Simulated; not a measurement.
Consider the redistribution: `C[O][Ga]([NH2])[F]` + `Cl[Si](Cl)(Cl)Cl` → `[NH2][Ga]([F])[Cl]` + `CO[Si](Cl)(Cl)Cl`.

Computed with an electronic-structure code on PBE0-D4/def2-TZVP structures; ΔE is electronic, products minus reactants. CCSD(T)/CBS adds triple-zeta CCSD(T) − MP2 to the extrapolated MP2 energy (def2 sets, frozen cores). Functionals use def2-TZVPP. For Ga outer-core shells are correlated without core-valence functions, which leaves a few kJ/mol of doubt a bond. Scalar relativity is left out up to krypton. Each species was taken in one conformer, which may not be the lowest.

`C[O][Ga]([NH2])[F]`:

```xyz
10

C    -0.280   -1.692   -0.988
O    -0.267   -0.912    0.188
Ga    0.159    0.800    0.195
N     0.082    1.853    1.650
F     0.587    1.503   -1.354
H     0.409   -2.536   -0.874
H     0.014   -1.129   -1.881
H    -1.286   -2.091   -1.151
H     0.051    1.450    2.571
H     0.531    2.753    1.644
```

`Cl[Si](Cl)(Cl)Cl`:

Cartesian coordinates in Å:
```
Cl -1.944 0.551 -0.072
Si 0.000 0.000 0.000
Cl 0.919 0.967 1.519
Cl 0.124 -1.995 0.299
Cl 0.901 0.477 -1.746
```

`[NH2][Ga]([F])[Cl]`:

```xyz
6

N     0.390   -0.879    0.439
Ga   -0.187    0.640   -0.311
F     0.670    1.283   -1.687
Cl   -1.821    1.774    0.414
H     1.085   -1.457   -0.001
H    -0.138   -1.362    1.145
```

`CO[Si](Cl)(Cl)Cl`:

```xyz
9

C     0.699    1.253   -0.072
O     0.678   -0.134   -0.365
Si   -0.506   -1.159   -0.002
Cl   -0.818   -1.227    2.005
Cl    0.048   -2.979   -0.674
Cl   -2.249   -0.596   -0.884
H     1.641    1.652   -0.444
H     0.637    1.424    1.006
H    -0.129    1.767   -0.568
```

Q: Is it downhill or uphill in electronic energy at CCSD(T)/CBS, and by how much? (Best estimate.)

A: Computed: Downhill: ΔE = -86.6 kJ/mol.

Q: What do these levels give: r2SCAN-D4, PBE0-D4, ωB97X-V, B2PLYP, r2SCAN, HF/def2-TZVPP, SCS-MP2/def2-TZVPP, CCSD(T)/def2-TZVPP, HF/def2-QZVPP, SCS-MP2/def2-QZVPP, HF/CBS(def2), CCSD/CBS(def2)? (An estimate is asked.)

A: the program gave: r2SCAN-D4 -87.9, PBE0-D4 -86.3, ωB97X-V -88.9, B2PLYP -87.6, r2SCAN -87.4, HF/def2-TZVPP -108.7, SCS-MP2/def2-TZVPP -86.1, CCSD(T)/def2-TZVPP -88.1, HF/def2-QZVPP -108.6, SCS-MP2/def2-QZVPP -85.6, HF/CBS(def2) -108.6, CCSD/CBS(def2) -89.4 kJ/mol.

Largest T1 diagnostic among the species: 0.013.

From PBE to PBE0 (25 % exact exchange), in def2-TZVPP and without D4, ΔE moves by −7.8 kJ/mol. In def2-TZVPP, CCSD(T) changes the Hartree–Fock value by +20.6 kJ/mol (the triples alone add +2.7 kJ/mol) and MP2 changes it by +24.2 kJ/mol.

Wall times of runs on species here (5 to 10 atoms): PBE0-D4/def2-TZVPP single point (4 runs), 3.5 to 5.5 s each on 2 to 4 threads; r2SCAN-D4/def2-TZVPP single point (4 runs), 4.7 to 6.5 s each on 2 to 4 threads; wB97X-V/def2-TZVPP single point (4 runs), 8.5 to 11 s each on 2 to 4 threads; PBE0-D4/def2-TZVP relaxation (4 runs), 19 to 37 s each on 2 to 4 threads, plus one NVIDIA H100 GPU for one of the runs; CCSD(T)/def2-TZVPP single point (4 runs), 9 s to 4.5 min each on 2 to 4 threads, plus one NVIDIA H100 GPU for one of the runs; PBE0-D4/def2-TZVP vibrational analysis (3 runs), 97 s to 3.6 min each on 2 to 4 threads. They ran on AMD EPYC 7R13 or Arm Neoverse V1 (where recorded). Some hosts and some GPUs were shared with other jobs. The program was a development build.
